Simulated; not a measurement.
Results of a calculation; reference values are marked as such.
Ionisation of the dubnium ion Db8+, [Rn] 5f11, to [Rn] 5f10 as the strength of local exchange is varied. Level of theory: Dirac Kohn-Sham, Slater X-alpha exchange (alpha = 2/3 is LDA exchange), no correlation, spin-unpolarised, spherical densities, finite nucleus; open shells fill j = l - 1/2 first; Fermi nuclear charge, rms radius 5.96 fm (estimated from 0.836 A^(1/3) + 0.57 fm) (a radial shooting solver on a logarithmic mesh with Libxc functionals).

| alpha | E(Db8+) (hartree) | exchange (hartree) | IE (eV) | -e of the level emptied (eV) | <r> of it (bohr) |
|---|---|---|---|---|---|
| 0.593 | -39608.5292 | -516.8486 | 145.01 | 133.59 (5f7/2) | 0.8499 |
| 0.657 | -39664.3495 | -573.4307 | 147.96 | 136.46 (5f7/2) | 0.8445 |
| 0.667 | -39673.0785 | -582.2857 | 148.42 | 136.91 (5f7/2) | 0.8437 |
| 0.944 | -39915.6278 | -829.0834 | 161.55 | 149.70 (5f7/2) | 0.8215 |
| 0.954 | -39924.4114 | -838.0477 | 162.04 | 150.18 (5f7/2) | 0.8208 |

NIST Atomic Spectra Database: 145 +/- 2.2 eV (theoretical). The Delta-SCF value meets it near alpha = 0.59. Spin polarisation and multiplet splitting are left out, so open shells lie too high by an amount that depends on their filling.

Beside tabulated values, note that spin-unpolarised runs miss the spin-polarisation part of the exchange energy of open shells.

Time and hardware: 10 timed runs behind this took 0.19 s of wall time each, on one thread (processor not recorded).
